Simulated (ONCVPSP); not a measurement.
LDA (Perdew-Wang 92) ONCV dataset for Te (Z = 52), scalar-relativistic all-electron reference.

Input for ONCVPSP 4.0.1:

```
# ATOM AND REFERENCE CONFIGURATION
# atsym  z   nc   nv     iexc    psfile
  Te 52.00    9    2  -001012      upf
#
#   n    l    f
    1    0    2.00
    2    0    2.00
    2    1    6.00
    3    0    2.00
    3    1    6.00
    3    2   10.00
    4    0    2.00
    4    1    6.00
    4    2   10.00
    5    0    1.00
    5    1    5.00
#
# PSEUDOPOTENTIAL AND OPTIMIZATION
# lmax
    2
#
#   l,   rc,      ep,       ncon, nbas, qcut
    0    1.45    0.00    4    8    5.60
    1    2.20    0.00    4    9    3.10
    2    2.20    0.03    4    8    3.90
#
# LOCAL POTENTIAL
# lloc, lpopt,  rc(5),   dvloc0
    4    5    1.25    4.00
#
# VANDERBILT-KLEINMAN-BYLANDER PROJECTORs
# l, nproj, debl
    0    2    2.20
    1    1    2.50
    2    2    3.80
#
# MODEL CORE CHARGE
# icmod, fcfact, rcfact
    3    5.25    1.35
#
# LOG DERIVATIVE ANALYSIS
# epsh1, epsh2, depsh
   -2.00    5.00    0.02
#
# OUTPUT GRID
# rlmax, drl
    6.00    0.01
#
# TEST CONFIGURATIONS
# ncnf
    4
# nvcnf
#   n    l    f
    2
    5    0    2.00
    5    1    4.00
#
    2
    5    0    2.00
    5    1    3.00
#
    2
    5    0    2.00
    5    1    2.00
#
    2
    5    0    2.00
    5    1    3.50
#
```

Command:

```bash
oncvpsp.x < Te.dat > Te.out
```

The program printed (shortened: citation, most of the input echo, consistency checks and plot data are left out):

```
ONCVPSP  (Optimized Norm-Conservinng Vanderbilt PSeudopotential)
scalar-relativistic version 4.0.1

#   n    l    f        energy (Ha)
    1    0    2.00    -1.1610896E+03
    2    0    2.00    -1.7813184E+02
    2    1    6.00    -1.6000449E+02
    3    0    2.00    -3.5471863E+01
    3    1    6.00    -2.9578897E+01
    3    2   10.00    -2.0642581E+01
    4    0    2.00    -6.0780136E+00
    4    1    6.00    -4.2475551E+00
    4    2   10.00    -1.5814298E+00
    5    0    1.00    -5.9226123E-01
    5    1    5.00    -2.4448928E-01

Reference configufation results
  iterations    24
  all-electron total energy (Ha)   -6.78850481D+03

Begin loop to  construct optimized pseudo wave functions
and semi-local pseudopoentials for all angular momenta

   Wellstate for l =  0  n =  6
     eigenvalue =   1.6077
     asymptotic potential =   2.1077
     half-point radius =  2.6181

Calculating optimized projector #   1

 for l=   0

    Fraction of norm inside rc  0.178658
    Optimizing pswf for qcut=   5.61 a_B^-1,  ecut=  15.72 Ha

optimize: ERROR ps0norm > uunorm, code will stop
```

The run stopped because the continuity conditions at rc already need more norm inside rc than the all-electron wave has, so norm conservation cannot be met.

The run took about 0.22 s on one core of a shared server CPU.
